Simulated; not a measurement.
Born–Oppenheimer molecular dynamics of H$_{7}$N$_{3}$Si (11 atoms, charge 0, multiplicity 1). It starts from a relaxed structure.

Computed with RKS PBE-D4/STO-3G.

| Item | Value |
| --- | --- |
| ensemble | NVT, Nosé–Hoover chain |
| time step | 0.5 fs |
| steps asked | 250 |
| set temperature | 700 K |
| thermostat | time constant 100 fs, chain length 3 (defaults) |
| seed | 725447 |

Frames 2.5 fs apart, positions in Å, forces in eV/Å.

Velocities at 40 fs (Å/ps):

```
Si 4.46 -3.69 -0.60
H -12.24 20.59 29.07
N -9.83 2.83 4.58
H 0.92 -32.26 1.50
H -20.65 -22.69 -26.02
N -0.86 -0.45 -2.77
H -7.54 25.76 -14.20
H 19.00 -3.05 15.87
N 5.39 5.55 -1.50
H -4.96 9.18 16.52
H -24.96 -4.97 -10.38
```

```xyz
11
Properties=species:S:1:pos:R:3:forces:R:3 time_fs=40 energy_less_start_eV=0.304 T=468
Si 0.068 -0.073 -0.026 -1.62 1.24 2.35
H 0.177 -0.174 1.469 -0.06 0.11 -0.98
N 1.677 0.378 -0.607 1.07 -0.88 -2.32
H 2.377 -0.367 -0.281 -0.18 0.12 0.40
H 1.690 0.095 -1.678 -0.09 0.73 1.16
N -1.105 1.310 -0.453 0.43 0.48 1.01
H -0.755 1.769 -1.348 0.21 -0.16 -0.35
H -0.904 2.151 0.231 -0.03 -1.24 -0.54
N -0.664 -1.573 -0.535 0.02 -0.55 -1.25
H -1.371 -2.010 0.114 0.14 0.39 0.00
H -1.152 -1.463 -1.474 0.11 -0.24 0.53
11
Properties=species:S:1:pos:R:3:forces:R:3 time_fs=42.5 energy_less_start_eV=0.543 T=270
Si 0.077 -0.080 -0.024 -2.58 1.93 2.78
H 0.145 -0.120 1.504 0.00 -0.07 -1.52
N 1.657 0.381 -0.602 2.85 -2.19 -2.73
H 2.360 -0.428 -0.272 -1.07 1.34 -0.17
H 1.637 0.064 -1.692 0.06 0.96 1.86
N -1.106 1.311 -0.459 0.82 0.68 -0.09
H -0.772 1.820 -1.379 -0.06 -0.89 0.93
H -0.859 2.106 0.251 -0.11 -0.74 -0.48
N -0.652 -1.561 -0.541 -1.36 -1.61 -1.16
H -1.370 -1.971 0.148 0.75 0.59 -0.52
H -1.202 -1.481 -1.473 0.71 0.00 1.11
11
Properties=species:S:1:pos:R:3:forces:R:3 time_fs=45 energy_less_start_eV=0.405 T=389
Si 0.081 -0.084 -0.017 -3.02 2.55 1.24
H 0.113 -0.071 1.455 0.10 -0.28 -0.39
N 1.647 0.377 -0.607 1.78 -0.75 -0.13
H 2.290 -0.419 -0.270 0.13 0.45 0.11
H 1.587 0.086 -1.614 0.26 0.20 -1.13
N -1.104 1.313 -0.464 0.44 -1.28 -0.43
H -0.789 1.824 -1.364 0.20 -0.55 0.36
H -0.819 2.023 0.249 0.13 0.93 0.66
N -0.644 -1.556 -0.553 0.10 -1.42 0.08
H -1.331 -1.901 0.157 -0.02 -0.15 0.31
H -1.217 -1.498 -1.417 -0.09 0.30 -0.67
11
Properties=species:S:1:pos:R:3:forces:R:3 time_fs=47.5 energy_less_start_eV=0.630 T=202
Si 0.078 -0.082 -0.008 -2.87 2.79 -1.36
H 0.086 -0.037 1.388 0.17 -0.37 1.64
N 1.645 0.369 -0.613 -0.12 1.31 0.84
H 2.231 -0.390 -0.260 1.80 -1.32 0.53
H 1.551 0.121 -1.597 0.42 -0.31 -2.38
N -1.100 1.311 -0.471 0.13 -1.92 1.80
H -0.792 1.798 -1.333 0.79 0.44 -1.16
H -0.773 1.985 0.277 -0.18 0.80 0.09
N -0.637 -1.557 -0.564 0.95 -1.21 0.55
H -1.293 -1.838 0.183 -0.60 -0.61 0.63
H -1.236 -1.500 -1.394 -0.48 0.40 -1.17
11
Properties=species:S:1:pos:R:3:forces:R:3 time_fs=50 energy_less_start_eV=0.491 T=323
Si 0.069 -0.074 -0.001 -2.25 2.38 -1.41
H 0.069 -0.025 1.406 0.20 -0.39 1.32
N 1.643 0.366 -0.617 0.80 -0.35 -1.41
H 2.261 -0.420 -0.229 0.38 0.13 -0.66
H 1.542 0.142 -1.693 0.74 0.04 1.37
N -1.094 1.301 -0.470 0.63 -0.12 1.72
H -0.753 1.790 -1.356 0.42 -0.06 -0.02
H -0.739 1.991 0.308 -0.64 -0.05 -1.07
N -0.626 -1.563 -0.573 -0.88 -1.51 0.13
H -1.284 -1.808 0.237 0.02 -0.35 -0.75
H -1.276 -1.478 -1.428 0.57 0.27 0.78
11
Properties=species:S:1:pos:R:3:forces:R:3 time_fs=52.5 energy_less_start_eV=0.456 T=359
Si 0.056 -0.062 0.004 -1.19 1.46 0.54
H 0.063 -0.036 1.494 0.20 -0.34 -0.77
N 1.645 0.361 -0.626 1.75 -1.31 -1.09
H 2.317 -0.445 -0.232 -0.91 1.30 -1.20
H 1.574 0.164 -1.727 0.51 -0.02 1.94
N -1.087 1.290 -0.463 0.79 0.93 -0.29
H -0.691 1.778 -1.380 -0.31 -0.79 1.25
H -0.740 2.000 0.283 -0.48 0.14 -0.59
N -0.618 -1.575 -0.582 -1.01 -1.19 0.38
H -1.276 -1.799 0.252 0.11 -0.33 -1.13
H -1.288 -1.440 -1.425 0.54 0.14 0.96
11
Properties=species:S:1:pos:R:3:forces:R:3 time_fs=55 energy_less_start_eV=0.233 T=555
Si 0.039 -0.046 0.009 0.20 0.32 1.44
H 0.069 -0.067 1.543 0.16 -0.17 -1.63
N 1.654 0.352 -0.639 0.42 -0.08 1.32
H 2.329 -0.404 -0.300 -0.08 0.21 -0.10
H 1.636 0.184 -1.662 -0.01 -0.22 -1.18
N -1.075 1.283 -0.457 0.07 0.30 -0.77
H -0.643 1.724 -1.342 -0.28 -0.36 0.13
H -0.768 2.021 0.227 -0.15 0.77 0.62
N -0.614 -1.593 -0.589 0.81 -0.37 0.69
H -1.266 -1.812 0.208 -0.60 -0.63 0.09
H -1.274 -1.391 -1.373 -0.55 0.23 -0.61
11
Properties=species:S:1:pos:R:3:forces:R:3 time_fs=57.5 energy_less_start_eV=0.295 T=512
Si 0.023 -0.029 0.017 1.42 -0.91 0.94
H 0.085 -0.107 1.504 0.14 0.01 -0.75
N 1.664 0.342 -0.647 -1.60 1.54 1.02
H 2.342 -0.356 -0.371 1.49 -1.65 1.31
H 1.698 0.193 -1.658 -0.49 0.04 -1.94
N -1.064 1.277 -0.453 -0.72 0.60 0.82
H -0.607 1.651 -1.301 0.29 0.53 -1.68
H -0.809 2.079 0.199 -0.28 0.00 0.33
N -0.607 -1.612 -0.593 0.68 0.30 0.02
H -1.289 -1.861 0.165 -0.58 -0.50 0.57
H -1.285 -1.330 -1.349 -0.36 0.04 -0.65
11
Properties=species:S:1:pos:R:3:forces:R:3 time_fs=60 energy_less_start_eV=0.373 T=451
Si 0.010 -0.014 0.028 2.05 -2.02 -0.70
H 0.110 -0.148 1.426 0.22 0.06 1.35
N 1.669 0.337 -0.652 0.51 -0.27 -1.35
H 2.421 -0.383 -0.379 -0.77 0.18 0.42
H 1.732 0.204 -1.746 -0.74 0.26 1.51
N -1.056 1.274 -0.446 -0.37 2.14 -0.43
H -0.563 1.602 -1.340 -0.55 0.26 -0.09
H -0.865 2.139 0.188 -0.18 -0.88 -0.41
N -0.598 -1.631 -0.597 -1.52 0.65 -0.41
H -1.339 -1.936 0.148 0.62 0.26 -0.38
H -1.313 -1.269 -1.357 0.72 -0.64 0.47
11
Properties=species:S:1:pos:R:3:forces:R:3 time_fs=62.5 energy_less_start_eV=0.602 T=262
Si 0.001 -0.003 0.037 2.48 -2.67 -0.85
H 0.148 -0.186 1.419 0.18 0.15 1.59
N 1.676 0.332 -0.661 1.08 -0.89 -0.68
H 2.462 -0.406 -0.358 -1.91 1.11 -0.32
H 1.725 0.228 -1.763 -0.53 -0.01 1.68
N -1.048 1.280 -0.442 -0.17 1.67 -2.21
H -0.549 1.571 -1.387 -1.19 0.14 1.27
H -0.931 2.154 0.159 0.16 -0.26 -0.08
N -0.595 -1.646 -0.603 -1.59 0.97 -0.25
H -1.358 -2.000 0.113 0.91 0.56 -0.39
H -1.304 -1.243 -1.345 0.59 -0.76 0.24
11
Properties=species:S:1:pos:R:3:forces:R:3 time_fs=65 energy_less_start_eV=0.484 T=365
Si -0.002 0.002 0.044 2.90 -2.83 0.83
H 0.196 -0.213 1.495 -0.17 0.45 -0.38
N 1.686 0.324 -0.673 -1.61 0.68 2.17
H 2.403 -0.374 -0.351 -0.11 -0.38 0.07
H 1.687 0.252 -1.697 -0.10 -0.34 -1.50
N -1.042 1.293 -0.446 -0.72 -0.16 -1.31
H -0.600 1.550 -1.373 -0.48 0.65 -0.12
H -0.989 2.155 0.126 0.25 0.65 0.55
N -0.597 -1.658 -0.610 0.69 1.40 0.03
H -1.329 -2.034 0.061 -0.11 0.08 0.72
H -1.266 -1.259 -1.323 -0.55 -0.20 -1.05
11
Properties=species:S:1:pos:R:3:forces:R:3 time_fs=67.5 energy_less_start_eV=0.598 T=275
Si 0.000 0.002 0.054 2.61 -2.33 1.21
H 0.234 -0.215 1.554 -0.43 0.56 -1.43
N 1.689 0.318 -0.677 -3.61 2.27 1.56
H 2.339 -0.369 -0.339 1.63 -2.01 0.47
H 1.642 0.257 -1.702 0.19 -0.49 -1.30
N -1.039 1.305 -0.455 -1.17 -0.32 1.15
H -0.679 1.568 -1.370 0.34 0.94 -1.75
H -1.033 2.186 0.120 0.22 -0.14 0.12
N -0.597 -1.664 -0.617 1.31 1.77 -0.19
H -1.304 -2.062 0.047 -0.57 -0.08 0.94
H -1.254 -1.290 -1.356 -0.53 -0.18 -0.79
```

Of the whole run (125 fs, mean temperature of the second half 423 K): The conserved energy stayed within 0.72 meV per atom of its start (net change 0.44 meV per atom), so the integration is sound. The mean temperature of the second half is 40 % below the set value. A run of 0.12 ps of so small a system gives no equilibrium averages. Limits of this set-up: minimal basis.

The run took 2.9 min on 1 thread of AMD EPYC 9R45 96-Core Processor (Zen 5) (shared host), peak memory 0.11 GiB.
